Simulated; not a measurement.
InMe2(TeMe) (C3H9InTe). The state is a singlet with charge 0. Geometry PBE-D4/def2-SVP.

```xyz
14

In    0.611   -0.537    0.095
C    -0.858   -0.799   -1.505
H    -1.532   -1.638   -1.241
H    -0.336   -1.048   -2.450
H    -1.462    0.116   -1.648
C     2.279   -1.857    0.596
H     2.684   -2.332   -0.318
H     1.916   -2.653    1.278
H     3.081   -1.291    1.107
Te    0.349    1.689    1.669
C    -1.464    2.482    0.718
H    -1.511    2.159   -0.337
H    -1.405    3.585    0.767
H    -2.352    2.124    1.269
```

In the def2 sets In, Te take a core potential; there is no spin–orbit coupling.

Q: Estimate the orbital energies around the gap (eV) with PBE-D4/def2-SVP, r2SCAN-D4/def2-TZVP, PBE0-D4/def2-SVP, PBE0-D4/def2-TZVP, r2SCAN0-D4/def2-TZVP.

A: 
| orbital | PBE-D4/def2-SVP | r2SCAN-D4/def2-TZVP | PBE0-D4/def2-SVP | PBE0-D4/def2-TZVP | r2SCAN0-D4/def2-TZVP |
| --- | --- | --- | --- | --- | --- |
| HOMO−5 | -9.36 | -9.84 | -10.93 | -10.99 | -11.23 |
| HOMO−4 | -9.14 | -9.48 | -10.51 | -10.52 | -10.71 |
| HOMO−3 | -7.57 | -7.86 | -8.69 | -8.69 | -8.87 |
| HOMO−2 | -6.25 | -6.55 | -7.43 | -7.45 | -7.61 |
| HOMO−1 | -5.73 | -6.02 | -6.73 | -6.76 | -6.91 |
| HOMO | -4.87 | -5.21 | -5.86 | -5.95 | -6.09 |
| LUMO | -1.64 | -1.53 | -1.00 | -1.07 | -0.95 |
| LUMO+1 | -1.16 | -1.18 | -0.37 | -0.63 | -0.49 |
| LUMO+2 | -0.90 | -0.86 | -0.05 | -0.34 | -0.15 |
| LUMO+3 | 0.50 | 0.61 | 1.21 | 0.68 | 1.03 |
| LUMO+4 | 1.12 | 1.06 | 1.95 | 1.17 | 1.54 |
| LUMO+5 | 1.58 | 1.57 | 2.44 | 1.66 | 2.06 |

Wall time of the runs with 14 atoms in the input: PBE-D4/def2-SVP single point, 2.3 s; PBE0-D4/def2-SVP single point, 4 s; PBE0-D4/def2-TZVP single point, 8 s; r2SCAN-D4/def2-TZVP single point, 8 s; r2SCAN0-D4/def2-TZVP single point, 11 s. They ran on 2 threads of AMD EPYC 7R13. The times give a sense of scale, and aren't a controlled comparison. The hosts were shared with other jobs. The program was a development build.
